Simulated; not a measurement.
Results of a calculation; reference values are marked as such.
Question: Coherent X-ray form factor from a spherical all-electron density. Code: a radial shooting solver on a logarithmic mesh with Libxc functionals. Model: Dirac Kohn-Sham, AM05, spin-unpolarised, spherical densities, point nucleus.

sin(theta)/lambda (1/angstrom)  f0 (electrons)
0.05                                    91.501
0.1                                     90.045
0.15                                    87.746
0.2                                     84.774
0.25                                    81.331
0.3                                     77.617
0.4                                     70.080
0.5                                     63.163
0.6                                     57.242
0.8                                     48.066
1                                       41.231
1.25                                    34.675
1.5                                     29.559
2                                       21.883

The species is in the configuration that NIST lists as its ground one. Which atom or ion scatters so?

Answer: The rutherfordium ion Rf12+, [Rn] 5f6. Extrapolating in s^2 from the first two rows gives f0(0) = 92.0, near the electron count 92; among species with that count, the fall with angle is slower the higher Z, and the table is that of Z = 104; from so few rows the species is fixed only to a neighbour or two.

Timing: the run behind this took 0.2 s on one thread (processor not recorded).
